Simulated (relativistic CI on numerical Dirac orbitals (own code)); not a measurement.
Line list: Electric-dipole lines, Cn106+

Calculated at this level of theory: Dirac-Coulomb-Breit CI, separate exchange-only KLI orbitals for each configuration, model QED (radiative potential, 1s self-energy scaled to tabulated hydrogen-like ionisation energies up to Z = 110 and extrapolated), unscaled Slater integrals (own radial code, finite nucleus).

Configuration list (outside the closed core 1s2): 2s²2p², 2s2p³, 2p⁴, 2s²2p3s, 2s²2p3p, 2s²2p3d, 2p³3s, 2s2p²3s, 2p³3p, 2p³3d, 2s²2p4s, 2s2p²3p, 2s²2p4p, 2s²3s², 2s²2p4d, 2s²2p4f, 2s2p²3d, 2s²3s3p, 2s²3s3d, 2s²2p5s, 2s²3p², 2s²2p5p, 2s²2p5d, 2s²2p5f, 2s²2p5g, 2s²3p3d, 2s²3d², 2s2p3s², 2s2p²4s, 2s2p²4p, 2s2p3s3p, 2s2p²4d, 2s2p²4f, 2s2p3s3d, 2s2p3p², 2s2p3p3d. Levels of other configurations are missing.

```csv
λ vac (nm),Lower,Upper,A (s⁻¹),E lower (Ry),E upper (Ry)
0.03631,2s²2p² ³P0 [1],2s²2p3d ³D°1 [27],1.28e+16,0.00,2509.69
0.05259,2s²2p² ³P1 [2],2s²2p3d ³P°2 [35],7.67e+15,825.33,2558.21
0.05261,2s²2p² ¹D2 [3],2s²2p3d ³F°3 [34],8.49e+15,825.96,2558.20
0.05267,2s2p³ ³P°2 [4],2s2p²3d ³D3 [38],8.50e+15,866.20,2596.27
0.05299,2s2p³ ¹P°1 [5],2s2p²3d ³D2 [39],7.63e+15,878.53,2598.08
0.10300,2s2p³ ³P°2 [4],2p⁴ ³P2 [14],9.47e+14,866.20,1750.91
0.10327,2s²2p² ³P1 [2],2s2p³ ³S°1 [12],1.75e+15,825.33,1707.74
0.10338,2s²2p² ¹D2 [3],2s2p³ ¹D°2 [11],1.74e+15,825.96,1707.47
0.10373,2s²2p² ³P0 [1],2s2p³ ¹P°1 [5],1.26e+15,0.00,878.53
0.10397,2s2p³ ¹D°2 [11],2p⁴ ¹D2 [37],1.72e+15,1707.47,2583.94
0.10446,2s2p³ ¹P°1 [5],2p⁴ ³P2 [14],9.07e+14,878.53,1750.91
0.14648,2s²2p3p ³D2 [24],2s²2p4d ³F°3 [66],8.90e+14,2500.23,3122.35
0.14798,2s²2p3d ³F°2 [26],2s²2p4f ³G3 [68],1.81e+15,2507.74,3123.53
0.14822,2s2p²3d ³D1 [31],2s2p²4f ³F°2 [85],1.64e+15,2547.08,3161.88
0.14827,2s2p²3d ³D2 [32],2s2p²4f ³F°3 [84],1.81e+15,2547.11,3161.70
0.14843,2s²2p3d ³D°1 [27],2s²2p4f ³F2 [69],1.58e+15,2509.69,3123.64
0.15847,2s2p²3d ³D3 [38],2s2p²4f ³F°4 [88],1.80e+15,2596.27,3171.29
0.15848,2s²2p3d ³P°2 [35],2s²2p4f ³D3 [76],1.70e+15,2558.21,3133.20
0.15849,2s²2p3d ³F°3 [34],2s²2p4f ³G4 [75],1.79e+15,2558.20,3133.16
0.15892,2s2p²3d ³D2 [39],2s2p²4f ³F°3 [89],1.71e+15,2598.08,3171.49
```

Terms are leading LS components. Brackets give the number of a level in order of energy, since labels repeat. The list gives strong lines, with weight on those to low levels, without lines whose two gauges differ by over a factor of 2.5, among the lowest 94 of 791 levels, so that lines to higher ones, which can be the strongest, are missing. Levels whose partners in the same complex of configurations lie outside the list can be far off, and so can their lines. Rates are taken at the computed energies, electric ones in the length gauge.

At this charge energies of transitions that change n are usually good to better than 1 %, and those within a shell (Δn = 0) to a few per cent.

From the table, what is the radiative lifetime of 2p⁴ ³P2?

The listed rates from this level add up to about 1.85e+15 s⁻¹, 100 % of its decay; with all channels τ = 5.39e-16 s.

LS names give the leading component of a level, which can be under half, so a name can repeat, a term be missing and a line seem to break the LS rules.

Run time: the calculation behind this needed 1.9 s of wall time on one thread (processor not recorded).
